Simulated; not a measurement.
Reactions of BF₂GeH₃, SMILES `F[BH][GeH2][F]`.

Computed with an electronic-structure code on PBE0-D4/def2-TZVP structures; ΔE is electronic, products minus reactants. CBS: MP2 limit from def2 TZ/QZ plus the TZ coupled-cluster correction, frozen cores. This one scheme is used for every species. Functionals use def2-TZVPP. For Ge, Se outer-core shells are correlated without core-valence functions, which leaves a few kJ/mol of doubt a bond. Scalar relativity is left out up to krypton. Each species was taken in one conformer, which may not be the lowest.

```csv
reaction,B2PLYP (kJ/mol),r2SCAN-D4 (kJ/mol),PBE-D4 (kJ/mol),HF/CBS(def2) (kJ/mol)
`F[BH][GeH2][F]` + `FCS` → `FBSCF` + `[F][GeH3]`,-100,-104,-98,-99
`F[BH][GeH2][F]` + H₂O → `[OH][GeH2][F]` + `BF`,-68,-60,-48,-83
`F[BH][GeH2][F]` + `[SiH3]Cl` → `[F][GeH2][SiH2]Cl` + `BF`,-24,-25,-27,-23
`F[BH][GeH2][F]` + `OBO` → `OBOBF` + `[F][GeH3]`,-149,-146,-133,-169
`F[BH][GeH2][F]` + `BCS` → `BC[S][GeH2][F]` + `BF`,-78,-77,-71,-82
`F[BH][GeH2][F]` + `CC(=O)O` → `CC(=O)OBF` + `[F][GeH3]`,-138,-134,-121,-155
`F[BH][GeH2][F]` + `BC` → `C[BH][GeH2][F]` + `BF`,-14,-13,-13,-13
`F[BH][GeH2][F]` + H₂Se → `FB[SeH]` + `[F][GeH3]`,-94,-96,-91,-93
`F[BH][GeH2][F]` + `BO` → `B[O][GeH2][F]` + `BF`,-61,-52,-39,-79
```

(1) Give the CCSD(T)/CBS values in the same order. (Estimate.)

Largest T1 diagnostic: 0.015, for `CC(=O)OBF`.

## Answers

(1) Computed: -98, -59, -25, -144, -79, -134, -16, -93, -58 kJ/mol.

Wall-clock times of runs on species here (3 to 11 atoms): PBE0-D4/def2-TZVPP single point (21 runs), 0.2 to 4.9 s each; PBE0-D4/def2-TZVP vibrational analysis (18 runs), 0.8 s to 2.3 min each. They ran on 2 to 4 threads of various AMD EPYC and Arm Neoverse processors (where recorded). Some hosts were shared with other jobs. The program was a development build.
